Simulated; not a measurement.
Results of a calculation; reference values are marked as such.
Question: The table gives one normalised radial function P(r) = r R(r) (large component) of Bk+ in [Rn] 5f9 6d1 (r in bohr). Code: a radial shooting solver on a logarithmic mesh with Libxc functionals. Model: Dirac Kohn-Sham, BLYP, spin-unpolarised, spherical densities, finite nucleus; open shells fill j = l - 1/2 first; Fermi nuclear charge, rms radius 5.82 fm (estimated from 0.836 A^(1/3) + 0.57 fm).

r	P
0.002966	0.0002
0.004793	0.0007
0.007746	0.0022
0.01242	0.0064
0.02007	0.0183
0.03217	0.0455
0.052	0.0911
0.08336	0.1134
0.1347	0.0169
0.2177	-0.1492
0.349	-0.0435
0.5641	0.2370
0.9043	0.0438
1.461	-0.4302
2.343	-0.5999
3.786	-0.4435
6.119	-0.1754
9.81	-0.0274

Which n and l does it have? It may be an empty orbital.

Answer: n = 6, l = 2: the number of nodes gives n - l - 1 = 3, the rise at small r points to l (for j = l - 1/2 the large component starts outside the nucleus as r^gamma with gamma = sqrt(l^2 - (Z/c)^2) = 1.87 and the r^(l+1) term takes over further out; the orbital of l - 1 with the same j starts with the same power, but with a larger coefficient, and does not steepen), and the extent must fit the shell. The curve is that of 6d3/2; the two j differ most near the nucleus, where j = l - 1/2 has the larger amplitude, and in heavy atoms j = l - 1/2 is also the more compact. 6d3/2: eigenvalue -6.188 eV, 3 radial nodes at r = 0.141, 0.373, 0.946 bohr, <r> = 3.08 bohr, 90 % of the charge inside 4.89 bohr.

Timing: the calculation behind this took 0.29 s of wall time on one thread (processor not recorded).
